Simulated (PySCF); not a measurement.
CH5BeN, singlet, at a GFN2-xTB geometry (such geometries of metal compounds can be far from the true shape).

Here is a job for PySCF.
```python
from pyscf import gto, scf, dft
from pyscf.prop import polarizability

mol = gto.Mole()
mol.atom = '''
    Be   -0.05684224   -0.03600744    0.06731438
    C     1.13242913    0.41815967   -1.10182814
    H     2.05985900   -0.14903071   -1.04972758
    H     1.43883496    1.45971091   -1.01309275
    H     0.79845647    0.31511982   -2.13272710
    N    -1.11246910   -0.41013894    1.08015462
    H    -1.59900968   -1.28836809    1.15753300
    H    -1.47806288    0.16861231    1.81864344
'''
mol.basis = 'def2-svp'
mol.verbose = 4
mol.build()

mf = dft.RKS(mol)
mf.xc = 'pbe'
mf.kernel()
alpha = mf.Polarizability().polarizability()[2, 2]
print('alpha_zz =', alpha)
```

### Question
Predict the HOMO-LUMO gap from PBE/def2-SVP, polarisability (PySCF).

### Answer
5.50 eV

### Question
Give the Mulliken (on the basis functions themselves) charges in atom order at the level PBE/def2-SVP, polarisability.

### Answer
Be1 0.30, C2 -0.30, H3 0.04, H4 0.04, H5 0.04, N6 -0.38, H7 0.12, H8 0.12

### Question
Predict the polarisability along z from PBE/def2-SVP, polarisability.

### Answer
35.1 bohr³
